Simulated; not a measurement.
Reactions of C2H3AlF2O (`C=[C](O)[Al]([F])[F]`).

Gas-phase electronic energies from the program, PBE0-D4/def2-TZVP geometries. CCSD(T)/CBS adds triple-zeta CCSD(T) − MP2 to the extrapolated MP2 energy (def2 sets, frozen cores). This one scheme is used for every species, atoms too. DFT in def2-TZVPP. No spin–orbit coupling; open shells (•) take unrestricted orbitals. Spin–orbit coupling would lower the free atoms: a little for Al, C, F, O. def2 core potentials past Kr. For Br, I outer-core shells are correlated without core-valence functions, so the limit isn't a true one: a few kJ/mol of doubt a bond, and 10 to 20 or more in all where bonds break to atoms. Scalar relativity is left out up to krypton. Each species was taken in one conformer, which may not be the lowest. Close contacts that the SMILES don't draw, and that count in the energies: Al···F 1.99 Å in `[F][Al]([F])[S][AlH2]`; Al···O 2.33 Å in `F[CH]1O[CH2][Al]1[F]`.

| reaction | B2PLYP (kJ/mol) | CCSD(T)/CBS(def2) (kJ/mol) |
| --- | --- | --- |
| `C=[C](O)[Al]([F])[F]` + `[AlH2][I]` → `[F][Al]([F])[I]` + `C=[C](O)[AlH2]` | 19 | 16 |
| `C=[C](O)[Al]([F])[F]` + `FCS` → `C=C(O)SCF` + `[F][AlH][F]` | 27 | 25 |
| `C=[C](O)[Al]([F])[F]` + `BNC` → `C[NH][Al]([F])[F]` + `BC(=C)O` | 44 | 42 |
| `C=[C](O)[Al]([F])[F]` + H₂ → `C=[CH][Al]([F])[F]` + H₂O | -87 | -94 |
| `C=[C](O)[Al]([F])[F]` + `[AlH2][S][SiH3]` → `[F][Al]([F])[S][AlH2]` + `C=C(O)[SiH3]` | -56 | -62 |
| `C=[C](O)[Al]([F])[F]` → Al• + 2 C• + 2 F• + 3 H• + O• | 3775 | 3824 |
| `C=[C](O)[Al]([F])[F]` + `ClCBr` → `[F][Al]([F])[Br]` + `C=C(O)CCl` | -190 | -195 |
| `C=[C](O)[Al]([F])[F]` + `[OH][Zn][O][SiH3]` → `[F][Al]([F])[Zn][O][SiH3]` + `C=C(O)O` | 13 | 20 |
| `C=[C](O)[Al]([F])[F]` → `F[CH]1O[CH2][Al]1[F]` | 303 | 308 |
| `C=[C](O)[Al]([F])[F]` + H–F → `C=C(O)F` + `[F][AlH][F]` | 48 | 61 |

Largest T1 diagnostic: 0.018, for Al•.

Wall times of runs on species here (2 to 11 atoms): PBE0-D4/def2-TZVPP single point (25 runs), 0.05 to 15 s each on 2 to 4 threads, plus one NVIDIA H100 GPU for one of the runs; PBE0-D4/def2-TZVP vibrational analysis (23 runs), 0.15 s to 6.5 min each on 2 to 4 threads, plus one NVIDIA H100 GPU for one of the runs. They ran on various AMD EPYC, Arm Neoverse and Intel Xeon processors (where recorded). Some hosts and some GPUs were shared with other jobs. The program was a development build.
